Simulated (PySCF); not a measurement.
**Structure revision by computed shifts**

A compound C₉H₉N gives the data below (simulated from a calculation) and was assigned the structure `C#CCC(=C)C(=C)CC#N`.

¹³C{¹H} NMR (computed): δ 143.0 (C), 135.1 (CH, 2C), 134.6 (CH, 2C), 133.4 (CH), 123.7 (C), 34.8 (CH2), 22.5 (CH2).

¹H NMR (400 MHz, computed): δ 7.53 (m, 2H), 7.47 (m, 2H), 7.47 (m, 1H), 2.60 (t, 2H), 2.20 (t, 2H).

No solvent, one conformer, non-relativistic, one averaged value for each set of equivalent atoms. GIAO PBE0/pcSseg-1 shieldings; PBE0-D3(BJ)/def2-SVP geometry; PySCF 2.14.0 with density-fitted response routines.

δ = σ(ref) − σ, references computed at the same level: ¹H (σ = 31.27 ppm), ¹³C (σ = 184.41 ppm) vs TMS.

Problem. Compare with the shifts computed for the proposed structure, pairing carbons in order of shift.

Solution. Atom-mapped SMILES (the numbers label the heavy atoms): `[CH:1]#[C:2][CH2:3][C:4](=[CH2:5])[C:6](=[CH2:7])[CH2:8][C:9]#[N:10]`. Each H is labelled by its parent atom.

| atom | computed for proposal | given list | difference |
| --- | --- | --- | --- |
| C4 | 153.5 | 143.0 | +10.5 |
| C6 | 150.5 | 135.1 | +15.4 |
| C7 | 126.6 | 135.1 | -8.5 |
| C5 | 125.6 | 134.6 | -9.0 |
| C9 | 123.4 | 134.6 | -11.2 |
| C2 | 86.0 | 133.4 | -47.4 |
| C1 | 76.7 | 123.7 | -47.0 |
| C3 | 26.5 | 34.8 | -8.3 |
| C8 | 24.5 | 22.5 | +2.0 |

The rms difference is 23.9 ppm and the largest -47.4 ppm at C2 (alkyne carbon). The proposal also would give 9 carbon signals, not 7. The carbon types in order of shift don't match either: C, C, CH2, CH2, C, C, CH, CH2, CH2 for the proposal against C, CH, CH, CH, CH, CH, C, CH2, CH2 in the data. The proposal doesn't fit.

Problem. Which isomer fits?

Solution. 3-Phenylpropionitrile (c1c(CCC#N)cccc1).

1. Carbon types of the structure: 2 × C, 5 × CH, 2 × CH2, which accounts for all hydrogens.
2. δC 143.0: substituted aromatic carbon.
3. δC 135.1, 134.6, 133.4: aromatic CH; the aromatic region.
4. δC 123.7: nitrile carbon; C≡N carbons fall here, among the sp2 signals but without a proton.
5. δC 34.8: sp3 CH2 on an aromatic ring; saturated and bonded to C and H only.

This is the structure that produced the data.

Shifts are as computed. Against solution values, carbons near 30 ppm lie about +2 ppm off and those near 130 ppm about +5 ppm. Of 1211 compounds with measured shifts, 218 miss one by over three times the rms of a fit or turn the order of signals round; such compounds aren't used in these exercises. No couplings were computed; multiplicities are counted from neighbouring protons, with m where these are inequivalent, close in shift, in a saturated or five-membered ring or joined by F or P, and br s for small geminal =CH2 splittings.

Cost: of two timed runs behind this (PBE0/pcSseg-1 NMR shielding; inputs of 19 atoms), the shorter took 38 s of wall time and the longer 43 s, on one thread (processor not recorded).
